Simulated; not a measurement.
Sg+, 105 electrons, occupied as [Rn] 5f14 6d3 7s2.

Method: Dirac Kohn-Sham, PBE, spin-unpolarised, spherical densities, point nucleus; open shells fill j = l - 1/2 first; computed with a radial shooting solver on a logarithmic mesh with Libxc functionals.

Energy parts (hartree):
total: -40828.0496
kinetic: 55853.2737
electron-nucleus: -110833.5014
Hartree: 14782.2781
exchange-correlation: -630.1000

Orbitals (lengths in bohr, moments of r in powers of bohr):
orbital  occ.  eigenvalue (hartree)      <r>
1s1/2       2             -6098.504  0.01081
2s1/2       2             -1206.991  0.04451
2p1/2       2             -1167.507  0.03519
2p3/2       4             -873.6432  0.04757
3s1/2       2             -318.1170   0.1172
3p1/2       2             -300.4884   0.1092
3p3/2       4             -230.3018   0.1313
3d3/2       4             -204.6452   0.1122
3d5/2       6             -191.9039   0.1184
4s1/2       2             -87.95142   0.2521
4p1/2       2             -79.75733   0.2487
4p3/2       4             -60.21248   0.2898
4d3/2       4             -47.95006   0.2821
4d5/2       6             -44.63306   0.2934
4f5/2       6             -28.48967   0.2738
4f7/2       8             -27.53794   0.2791
5s1/2       2             -21.54918   0.5054
5p1/2       2             -18.07046   0.5179
5p3/2       4             -12.74480   0.6019
5d3/2       4              -7.82167   0.6471
5d5/2       6              -7.05133   0.6742
5f5/2       6              -1.45427   0.8532
5f7/2       8              -1.31850   0.8773
6s1/2       2              -3.63376    1.081
6p1/2       2              -2.51747    1.182
6p3/2       4              -1.59177    1.442
6d3/2       3              -0.45408    2.098
6d5/2       0              -0.39706    2.256
7s1/2       2              -0.51431    2.806
7p1/2       0              -0.31266    3.450
7p3/2       0              -0.23063    4.228

The highest occupied level is 6d3/2 at -12.356 eV. Summed over all electrons, <r^2> = 71.68 bohr^2, which gives a Langevin (diamagnetic) susceptibility term of -56.8 x 10^-6 cm^3/mol. The density falls to 0.001 e/bohr^3 at r = 4.43 bohr.

Timing: the run behind this needed 0.28 s of wall time on one thread of Arm Neoverse V1. The host was shared, so the time is rough.
